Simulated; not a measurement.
Harmonic frequencies (cm⁻¹) at PBE0-D4/def2-TZVP from the program: 45, 160, 180, 198, 235, 276, 465, 518, 588, 608, 613, 753, 794, 883, 1120, 1134, 1182, 1460, 1493, 1504, 1918, 1926, 1939, 1950, 3014, 3072, 3083.

**Question.** Which molecule is it?
A. `CC([SiH3])(Cl)Cl`
B. `[CH3][Al]([NH2])[AlH2]`
C. `C1[CH2][AlH][CH2]1`
D. `C[N]([AlH2])[AlH2]`

**Answer.** D.

Wall times of runs on species here: PBE0-D4/def2-TZVP vibrational analysis (4 runs), 2.6 to 3.5 min each. They ran on 2 to 4 threads of Arm Neoverse V1 or Arm Neoverse V2. Shared hosts; development build.
